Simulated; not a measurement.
Abstraction of Cl: C2H3ClO + SbCl2 → C2H3O + SbCl3

Species: C2H3ClO (acetyl chloride) `CC(=O)Cl`, singlet; SbCl2 `[Cl][Sb][Cl]`, doublet; C2H3O (acetyl radical) `C[C]=O`, doublet; SbCl3 (antimony trichloride) `[Cl][Sb]([Cl])[Cl]`, singlet. A radical takes Cl: the energy is the difference in strength between the C–Cl bond broken and the Sb–Cl bond made.

Shapes, held fixed at every level: PBE0-D4/def2-TZVP. Programs: an electronic-structure code. The zero-point and thermal change to 298 K, harmonic and unscaled (PBE0-D4/def2-TZVP), is -4.4 kJ/mol.

| level | kind | ΔH(298 K) (kJ/mol) | less CCSD(T)/def2-TZVPP |
| --- | --- | --- | --- |
| B3LYP-D4/def2-TZVPP | global hybrid | +18.2 | -8.8 |
| BHLYP-D4/def2-TZVPP | global hybrid | +15.8 | -11.2 |
| PBE0-D4/def2-TZVPP | global hybrid | +27.0 | 0.0 |
| wB97X-V/def2-TZVPP | range-separated hybrid | +21.3 | -5.7 |
| MP2/def2-TZVPP | perturbation theory | +29.0 | +2.0 |
| CCSD/def2-SVP | coupled cluster or CI | +39.6 | +12.6 |
| CCSD/def2-TZVPP | coupled cluster or CI | +26.3 | -0.7 |
| CCSD(T)/def2-TZVPP | coupled cluster or CI | +27.0 | 0.0 |

The highest level, CCSD(T)/def2-TZVPP, gives ΔH(298 K) = +27.0 kJ/mol; the levels span +15.8 to +39.6. The column of differences is taken from that level and isn't an error. No measured value is set beside it here. Open shells run unrestricted unless RO is named. For atoms past krypton def2 sets carry core potentials with scalar relativity. Correlated rows may include outer-core shells of Sb, which these sets cover unevenly.

Run times: 28 timed runs behind this (inputs of 3 to 7 atoms) took 1.1 to 58 s of wall time each (median 5.1 s), on 2 to 4 threads of Arm Neoverse V1 (where recorded). Among them: PBE0-D4/def2-TZVPP single point (4 runs), 1.3 to 5.5 s each; PBE0-D4/def2-TZVP vibrational analysis (4 runs), 39 to 58 s each. Each time covers all that its run computed. Some hosts were shared with other jobs. The program was a development build.
